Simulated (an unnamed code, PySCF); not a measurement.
The unnamed code was given this input:
Unnamed-code input:
```yaml
crystal:
  periodic: [false, false, false]
  atoms:
    - {symbol: C, position_ang: [2.92237817, 0.77398995, 1.61569906]}
    - {symbol: C, position_ang: [1.75021911, 0.94838033, 0.65023677]}
    - {symbol: O, position_ang: [1.03712370, -0.22570211, 0.53698829]}
    - {symbol: Si, position_ang: [0.10784609, -0.47823080, -0.86526091]}
    - {symbol: C, position_ang: [-0.21174944, -2.35403377, -0.65381762]}
    - {symbol: O, position_ang: [0.68187867, 0.05422460, -2.18509740]}
    - {symbol: O, position_ang: [-1.37181797, 0.26404594, -0.50486121]}
    - {symbol: C, position_ang: [-1.99080766, 0.14018962, 0.72199188]}
    - {symbol: C, position_ang: [-2.95457950, 1.30613660, 0.94841538]}
    - {symbol: H, position_ang: [3.48112462, 1.70438206, 1.70950690]}
    - {symbol: H, position_ang: [2.55665386, 0.47649589, 2.59704553]}
    - {symbol: H, position_ang: [3.58342059, -0.00557516, 1.24481265]}
    - {symbol: H, position_ang: [2.12242612, 1.25824295, -0.33576570]}
    - {symbol: H, position_ang: [1.09364176, 1.75928563, 1.01732655]}
    - {symbol: H, position_ang: [0.61168567, -2.93635489, -1.05632001]}
    - {symbol: H, position_ang: [-0.35797720, -2.65468096, 0.38066677]}
    - {symbol: H, position_ang: [-1.10448079, -2.62679921, -1.21217603]}
    - {symbol: H, position_ang: [-2.55752204, -0.80827856, 0.77143532]}
    - {symbol: H, position_ang: [-1.24877414, 0.12061528, 1.53558720]}
    - {symbol: H, position_ang: [-3.69939736, 1.32640823, 0.15577847]}
    - {symbol: H, position_ang: [-3.45596206, 1.20866755, 1.91146958]}
    - {symbol: H, position_ang: [-2.40492344, 2.24429829, 0.92289512]}
basis:
  gaussian:
    orbitals: STO-3G
hamiltonian:
  xc: b3lyp
total_charge: -1
accuracy: high
```

Task: Write the same job for PySCF.

Result: One answer among several that fit: 
```python
from pyscf import gto, scf, dft

mol = gto.M(
    atom='''
C     2.922378    0.773990    1.615699
C     1.750219    0.948380    0.650237
O     1.037124   -0.225702    0.536988
Si    0.107846   -0.478231   -0.865261
C    -0.211749   -2.354034   -0.653818
O     0.681879    0.054225   -2.185097
O    -1.371818    0.264046   -0.504861
C    -1.990808    0.140190    0.721992
C    -2.954579    1.306137    0.948415
H     3.481125    1.704382    1.709507
H     2.556654    0.476496    2.597046
H     3.583421   -0.005575    1.244813
H     2.122426    1.258243   -0.335766
H     1.093642    1.759286    1.017327
H     0.611686   -2.936355   -1.056320
H    -0.357977   -2.654681    0.380667
H    -1.104481   -2.626799   -1.212176
H    -2.557522   -0.808279    0.771435
H    -1.248774    0.120615    1.535587
H    -3.699397    1.326408    0.155778
H    -3.455962    1.208668    1.911470
H    -2.404923    2.244298    0.922895
''',
    basis='sto-3g',
    charge=-1,
    spin=0,
    verbose=4,
)

mf = dft.RKS(mol)
mf.xc = 'b3lyp'
mf.grids.atom_grid = (99, 590)
mf.grids.prune = None
mf.kernel()
```

Both were run: the unnamed code gave -704.572643 Eh and PySCF -704.572641 Eh, 0.001 mEh apart.
